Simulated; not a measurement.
The multiplicity was assumed; other spin states weren't computed. def2 core potentials replace the inner electrons of W.

B3LYP has the VWN-RPA correlation part, as in Gaussian. 

## W2(HCO2)4 (charge 0, multiplicity 1)

Level of theory: B3LYP-D3(BJ)/def2-TZVP // r2SCAN-D4/def2-SVP.

| Quantity | Value |
|---|---|
| HOMO | -4.85 eV |
| dipole moment | 0.00 D |
| LUMO | -1.12 eV |
| HOMO–LUMO gap | 3.73 eV |
| vertical ionisation energy (Delta-SCF) | 6.59 eV |
| total energy | -24259.82 eV |
| cost | about 16 core-minutes (a rough figure) |

```xyz
18

W      0.0017    -0.0007     1.0892
W      0.0003     0.0028    -1.0892
O      2.0842    -0.0055     1.1153
O      2.0828    -0.0019    -1.1179
C      2.6978    -0.0065    -0.0017
H      3.8007    -0.0121    -0.0024
O      0.0011     2.0818     1.1199
O     -0.0003     2.0854    -1.1132
C     -0.0014     2.6978     0.0043
H     -0.0048     3.8008     0.0061
O     -2.0808     0.0014     1.1179
O     -2.0822     0.0050    -1.1153
C     -2.6957     0.0040     0.0017
H     -3.7987     0.0051     0.0024
O     -0.0001    -2.0833     1.1132
O     -0.0015    -2.0797    -1.1199
C     -0.0012    -2.6957    -0.0043
H     -0.0019    -3.7986    -0.0061
```
